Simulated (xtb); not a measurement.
Here is a job for xtb.
```
$ xtb mol.xyz --gfn 0 --chrg 1 --gbsa acetonitrile --json

# file mol.xyz
22

C      2.40690000     1.33370000     1.05080000
O      1.19780000     0.58550000     0.98110000
C      1.33700000    -0.75400000     0.51400000
C     -0.06790000    -1.15710000     0.02240000
C     -0.05030000    -2.12410000    -1.14200000
O     -0.66950000     0.11830000    -0.39400000
C     -2.09660000     0.37730000     0.03090000
C     -2.53620000     1.65240000    -0.54400000
O     -2.61930000    -0.43700000     0.68710000
H      3.09200000     0.87400000     1.76350000
H      2.88530000     1.39930000     0.07080000
H      2.13220000     2.32560000     1.40180000
H      1.68090000    -1.41150000     1.31580000
H      2.05730000    -0.79110000    -0.31310000
H     -0.67290000    -1.54980000     0.84740000
H     -1.06160000    -2.38910000    -1.43560000
H      0.46380000    -1.69120000    -1.99650000
H      0.46680000    -3.03130000    -0.84560000
H      0.03670000     0.75800000     0.10600000
H     -2.75150000     1.51240000    -1.60350000
H     -3.45320000     1.97160000    -0.05260000
H     -1.77770000     2.42810000    -0.46460000
```

Problem. Estimate the partial charges in atom order that xtb with GFN0-xTB with GBSA(acetonitrile) returns for this input.

Solution. C1 -0.18, O2 -0.39, C3 -0.03, C4 0.13, C5 -0.56, O6 -0.37, C7 0.61, C8 -0.64, O9 -0.60, H10 0.20, H11 0.19, H12 0.21, H13 0.16, H14 0.15, H15 0.17, H16 0.27, H17 0.27, H18 0.25, H19 0.34, H20 0.27, H21 0.28, H22 0.26

Problem. What total energy does GFN0-xTB with GBSA(acetonitrile) give?

Solution. -28.1101 Eh. For this run xtb reports a solvation free energy of exactly zero, which is not physical for a cation in acetonitrile, so don't take a solvation energy from this total.

Problem. What HOMO-LUMO gap does GFN0-xTB with GBSA(acetonitrile) give?

Solution. 4.15 eV
